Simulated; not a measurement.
Two isomers of C2H4FNOSi: A = `OC(F)=C=N[SiH3]`, B = `O[SiH]1C=C(F)N1`.

Gas-phase electronic energies from the program, PBE0-D4/def2-TZVP geometries. CCSD(T)/CBS is the MP2 limit (def2-TZVPP, def2-QZVPP) plus CCSD(T) − MP2 in def2-TZVPP, frozen cores. DFT in def2-TZVPP. B3LYP here is the variant with VWN-RPA as its local correlation; programs differ in this. Each species was taken in one conformer, which may not be the lowest.

Q: Which is lower in electronic energy at CCSD(T)/CBS, and by how much? (Best estimate.)

A: Computed: B, by 70.1 kcal/mol.

Q: Give E(B) − E(A) in kcal/mol with B3LYP-D4, HF/def2-TZVPP, CCSD(T)/def2-TZVPP, PBE0-D4, ωB97M-V, MP2/def2-TZVPP, CCSD/def2-TZVPP. (Estimate.)

A: Computed: B3LYP-D4 -61.7, HF/def2-TZVPP -64.4, CCSD(T)/def2-TZVPP -67.6, PBE0-D4 -68.4, ωB97M-V -68.9, MP2/def2-TZVPP -72.7, CCSD/def2-TZVPP -67.9. None reverses the order clearly.

Largest T1 diagnostic: 0.014.

From PBE to PBE0 (25 % exact exchange), in def2-TZVPP and without D4, E(B) − E(A) moves by −5.4 kcal/mol. In def2-TZVPP, CCSD(T) changes the Hartree–Fock value by −3.2 kcal/mol (the triples alone add +0.3 kcal/mol) and MP2 changes it by −8.2 kcal/mol.

Wall times of runs on species here (10 atoms): PBE0-D4/def2-TZVPP single point (2 runs), 2.4 to 2.5 s each; B97M-V/def2-TZVPP single point, 9.5 s; PBE0-D4/def2-TZVP relaxation (2 runs), 29 to 35 s each; PBE0-D4/def2-TZVP vibrational analysis, 2.9 min. They ran on 4 threads of Arm Neoverse V2 (where recorded). Some hosts were shared with other jobs. The program was a development build.
